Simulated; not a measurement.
Al(CN)3 (AlC₃N₃). Total charge 0; triplet. Geometry PBE-D4/def2-SVP, that of the neutral singlet; atoms count from 1.

```xyz
7

Al   -0.0003    0.0012   -0.0007
C     1.4653    0.1897    1.2223
N     2.3601    0.3011    1.9760
C    -0.2932    1.3237   -1.3588
N    -0.4700    2.1339   -2.1915
C    -1.1725   -1.5110    0.1352
N    -1.8893   -2.4386    0.2175
```

At PBE0-D4/def2-TZVP a singlet of charge 0 lies 4.90 eV below the triplet at the same geometry.

Question: Estimate the Mulliken populations from the PBE0/def2-TZVP orbitals of the program.

Answer: 
```tsv
atom	charge (e)	spin (α − β)
Al1	0.59	0.39
C2	-0.26	-0.03
N3	-0.03	0.05
C4	-0.26	-0.03
N5	-0.03	0.05
C6	-0.06	0.69
N7	0.06	0.87
```
Mulliken values depend strongly on the basis.

Question: Where does the spin sit?

Answer: Summed by element: Al 0.39, C 0.63, N 0.98, of 2 unpaired in all. Largest on single atoms: N7 0.87, C6 0.69, Al1 0.39.

Question: And the Mayer bond orders between heavy atoms (over 0.3)?

Answer: Al1–C2 0.93 (1.92 Å); Al1–C4 0.93 (1.92 Å); Al1–C6 1.13 (1.92 Å); C2–N3 2.90 (1.18 Å); C4–N5 2.90 (1.18 Å); C6–N7 2.03 (1.18 Å).
